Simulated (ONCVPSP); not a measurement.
# How hard is this aluminium ONCV potential?

ONCVPSP 4.0.1 input, shortened (lines: element, Z, core and valence counts, functional; n l f; lmax; l rc ep ncon nbas qcut; lloc lpopt rc5 dvloc0; l nproj debl; icmod fcfact rcfact), PBEsol, scalar-relativistic:

```
  Al 13.00    3    2  -116133      upf
    1    0    2.00
    2    0    2.00
    2    1    6.00
    3    0    2.00
    3    1    0.50
    2
    0    1.70    0.00    3    7    3.40
    1    2.30    0.00    4    8    3.40
    2    2.35    0.12    4    8    4.00
    4    5    1.30    0.00
    0    3    0.50
    1    2    1.90
    2    3    3.60
    3    4.00    1.60
```

Question: For each optimised wave give the share of its norm inside rc, the residual kinetic energy above qcut (Ha) and the cutoffs (Ha) for errors of 10, 1, 0.1 and 0.01 mHa per electron.

Answer:

| wave | norm inside rc | residual KE | 10 mHa | 1 mHa | 0.1 mHa | 0.01 mHa |
| --- | --- | --- | --- | --- | --- | --- |
| 3s | 0.210 | 7.5e-04 | 3.4 | 5.6 | 14.8 | 42.0 |
| s projector 2 | 0.088 | 7.4e-04 | 3.1 | 5.5 | 36.2 | 70.8 |
| s projector 3 | 0.081 | 1.3e-03 | 3.7 | 6.1 | 71.0 | 115.0 |
| 3p | 0.284 | 4.7e-05 | 1.3 | 2.2 | 4.7 | 17.1 |
| p projector 2 | 0.154 | 1.7e-03 | 3.9 | 6.2 | 12.3 | 27.5 |
| d projector 1 | 0.251 | 3.0e-04 | 3.9 | 6.6 | 14.1 | 39.6 |
| d projector 2 | 0.206 | 1.3e-01 | 19.9 | 51.0 | 58.2 | 76.4 |
| d projector 3 | 0.126 | 1.6e+00 | 16.3 | 30.4 | 56.7 | 64.4 |

The occupied waves need 5.6 Ha and 15 Ha for 1 and 0.1 mHa. The cutoffs count occupied waves only; projector 2 of the d channel, the hardest unoccupied one, needs 51 Ha at the loose tolerance. Note: ghosts flagged at negative energy: s at -93.1 eV; GHOST(+) flags only above 600 eV. A true bound ghost makes a file unfit for plane-wave use.

Timing: the ONCVPSP run behind this needed 3.5 s on one thread (processor not recorded).
